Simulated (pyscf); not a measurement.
Optimised with ωB97X-D3(BJ)/def2-SVP in PySCF.

**Question.** What is the homolytic dissociation enthalpy (298 K, ωB97M-D3(BJ)/def2-TZVP) of the Hf–O bond of O=Hf(OH)–O–SiH₃, to [O=Hf–OH]• + •O–SiH₃?

**Answer.** Hf–O to [O=Hf–OH]• + •O–SiH₃: 512.5 kJ/mol. The 7 functionals that were run give +481.6 (PBE) to +527.9 kJ/mol (ωB97X-D3(BJ)). The radicals are drawn with the spin at the cut bond; how far it spreads was not checked. •O–SiH₃ lies 104.0 kJ/mol over its isomer HO–SiH₂•, and others may lie lower still (electronic energy, ωB97M-D3(BJ)). Other isomers of [O=Hf–OH]• were not searched in full and may lie lower. Open-shell species with a d-block atom are single-reference here; other states, and whether the spin sits on metal or ligand, were not checked. Elements past Kr carry the def2 core potentials, without spin-orbit coupling.
